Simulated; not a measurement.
Compare A (`CC1(F)[SiH2][Se]1`) with its isomer B (`FC1([SeH])C[SiH2]1`).

Calculated with an electronic-structure code (gas phase, PBE0-D4/def2-TZVP geometries, no zero-point term in ΔE). CCSD(T)/CBS adds triple-zeta CCSD(T) − MP2 to the extrapolated MP2 energy (def2 sets, frozen cores). Functionals use def2-TZVPP. B3LYP here is the variant with VWN-RPA as its local correlation; programs differ in this. For Se outer-core shells are correlated without core-valence functions, which leaves a few kJ/mol of doubt a bond. Scalar relativity is left out up to krypton. One conformer a species, not always the lowest.

Q: Which isomer does CCSD(T)/CBS put lower? Give the gap. (An estimate is asked.)

A: The calculation gave: A, by 140.9 kJ/mol.

Q: Give E(B) − E(A) in kJ/mol with B3LYP-D4, ωB97M-V, MP2/def2-TZVPP, HF/def2-TZVPP, r2SCAN-D4, CCSD/def2-TZVPP, PBE0-D4. (Best estimate.)

A: the program gave: B3LYP-D4 137.7, ωB97M-V 132.9, MP2/def2-TZVPP 142.5, HF/def2-TZVPP 142.5, r2SCAN-D4 140.6, CCSD/def2-TZVPP 135.5, PBE0-D4 138.3. None reverses the order clearly.

Largest T1 diagnostic: 0.012.

Wall times of runs on species here (10 atoms): PBE0-D4/def2-TZVPP single point (2 runs), 4.1 to 4.2 s each; CCSD(T)/def2-TZVPP single point (2 runs), 4.5 to 4.7 min each. They ran on 4 threads of Arm Neoverse V1. The hosts were shared, so the times are rough. The program was a development build.
